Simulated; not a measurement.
Species: Mo3+. Configuration: [Ar] 3d10 4s2 4p5.5 4d3 4f0.5 (fractional occupations, a model configuration).

Method: scalar-relativistic Kohn-Sham, AM05, spin-polarised, spherical densities, finite nucleus; open shells are filled with parallel spins first (spin-orbit coupling, left out, can overturn this in heavy ions); Fermi nuclear charge, rms radius 4.4091 fm; computed with a radial shooting solver on a logarithmic mesh with Libxc functionals.

Energy parts (eV):
total: -109981.126
kinetic: 113374.427
electron-nucleus: -263737.549
Hartree: 43601.989
exchange-correlation: -3219.993

Orbitals (lengths in bohr, moments of r in powers of bohr; r(max) is where P^2 peaks):
orbital  occ.  eigenvalue (eV)     <r^2>      <r^4>   r(max)   <1/r>
1s up       1        -19834.85  0.001672  7.231e-06  0.02290   43.51
1s down     1        -19834.76  0.001672  7.231e-06  0.02290   43.51
2s up       1        -2835.066   0.02790   0.001340   0.1297   9.794
2s down     1        -2834.581   0.02790   0.001339   0.1297   9.795
2p up       3        -2539.764   0.02195  0.0009592   0.1036   9.527
2p down     3        -2539.352   0.02195  0.0009589   0.1036   9.528
3s up       1        -513.5433    0.2113    0.06915   0.3840   3.363
3s down     1        -513.1749    0.2111    0.06897   0.3840   3.363
3p up       3        -416.8120    0.2162    0.07628   0.3773   3.200
3p down     3        -416.3981    0.2159    0.07598   0.3774   3.201
3d up       5        -259.2044    0.2074    0.08341   0.3219   2.970
3d down     5        -258.6485    0.2068    0.08273   0.3221   2.971
4s up       1        -101.5191     1.348      2.712   0.9842   1.249
4s down     1         -98.7067     1.337      2.673   0.9810   1.256
4p up       3         -75.1153     1.645      4.176    1.061   1.118
4p down   2.5         -72.1383     1.634      4.141    1.057   1.125
4d up       3         -37.3370     2.810      13.45    1.290  0.8454
4d down     0         -34.2547     2.886      14.58    1.282  0.8418
4f up     0.5         -11.7348     15.98      431.3    3.171  0.3296

The highest occupied level is 4f up at -11.735 eV. The configuration is held as typed, so some empty levels lie below it. The density falls to 0.001 e/bohr^3 at r = 3.67 bohr. Summed over all electrons, <r^2> = 32.10 bohr^2, which gives a Langevin (diamagnetic) susceptibility term of -25.4 x 10^-6 cm^3/mol. The spin density at the nucleus is -2.702 e/bohr^3 (1s -0.271, 2s -0.652, 3s 0.176, 4s -1.955).

The run behind this took 0.15 s on one thread (processor not recorded).
